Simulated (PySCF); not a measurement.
A side-by-side comparison of computed properties.

First species: C₅H₄FN.
SMILES with atom numbers: `[N:1]#[C:2][C:3]#[C:4][CH2:5][CH2:6][F:7]` (hydrogens: H8, H9 on C5; H10, H11 on C6)

Structure used (PBE0-D3(BJ)/def2-SVP), in Å, numbered top down from 1:
```
atom  x, y, z in Å
N1     4.304   -0.116   -0.682
C2     3.164   -0.222   -0.480
C3     1.816   -0.350   -0.239
C4     0.626   -0.471   -0.025
C5    -0.798   -0.579    0.221
C6    -1.515    0.763    0.125
F7    -2.846    0.568    0.359
H8    -1.246   -1.278   -0.507
H9    -0.971   -1.010    1.222
H10   -1.383    1.200   -0.879
H11   -1.113    1.470    0.870
```

Second species: 3-fluoropyridine, C₅H₄FN.
SMILES: `Fc1cccnc1`

Levels: wB97X-D/def2-SVPD for dipole moment, HOMO energy, LUMO energy, HOMO–LUMO gap, static isotropic polarisability and electronic spatial extent ⟨r²⟩ about the centre of nuclear charge; TDDFT wB97X-D/def2-SVPD for lowest singlet excitation; PBE0-D3(BJ)/def2-SVP for rotational constant A and rotational constant C. Geometries: PBE0-D3(BJ)/def2-SVP. All species are isolated and taken at one optimised geometry, non-relativistic unless stated. Electronic properties by PySCF.

The conformers computed, where there is a choice (atom-mapped SMILES and torsion angles):
- `[N:1]#[C:2][C:3]#[C:4][CH2:5][CH2:6][F:7]`: C4–C5–C6–F7 180°

```json
{"property": "dipole moment", "column X": "3.33 D", "column Y": "2.08 D"}
{"property": "HOMO energy", "column X": "-10.42 eV", "column Y": "-9.45 eV"}
{"property": "LUMO energy", "column X": "0.22 eV", "column Y": "0.58 eV"}
{"property": "HOMO–LUMO gap", "column X": "10.64 eV", "column Y": "10.03 eV"}
{"property": "lowest singlet excitation", "column X": "5.10 eV", "column Y": "5.01 eV"}
{"property": "static isotropic polarisability", "column X": "68.6 au", "column Y": "62.3 au"}
{"property": "electronic spatial extent ⟨r²⟩ about the centre of nuclear charge", "column X": "1272 bohr²", "column Y": "621 bohr²"}
{"property": "rotational constant A", "column X": "20.546 GHz", "column Y": "5.869 GHz"}
{"property": "rotational constant C", "column X": "0.787 GHz", "column Y": "1.823 GHz"}
```

Q: Which column belongs to which species?

A: Column X is the first species and column Y the second. The first has 11 atoms and 50 electrons, the second 11 and 50.

Q: How does each property change from the first species to the second?

A: dipole moment -1.25 D; HOMO energy +0.97 eV; LUMO energy +0.36 eV; HOMO–LUMO gap -0.61 eV; lowest singlet excitation -0.09 eV; static isotropic polarisability -6.3 au; electronic spatial extent ⟨r²⟩ about the centre of nuclear charge -651 bohr²; rotational constant A -14.677 GHz; rotational constant C +1.036 GHz.

On the first: In atomic units the dipole is 1.31 e·bohr (1 au = 2.5417 D). The principal polarisabilities are 45.3, 48.2 and 112.2 au; their mean is the isotropic value.

On the second: The principal polarisabilities are 38.9, 70.7 and 77.4 au; their mean is the isotropic value. The dipole equals about 6.9 × 10⁻³⁰ C·m (1 D = 3.33564 × 10⁻³⁰ C·m).

Wall-clock times with 11 atoms in the input: PBE0-D3(BJ)/def2-SVP geometry optimisation (2 runs), 28 to 37 s each; TDDFT wB97X-D/def2-SVPD (2 runs), 27 s to 2.6 min each. They ran on one thread of Arm Neoverse V1 (where recorded). This isn't a like-for-like benchmark. Some hosts were shared, so the times are rough.
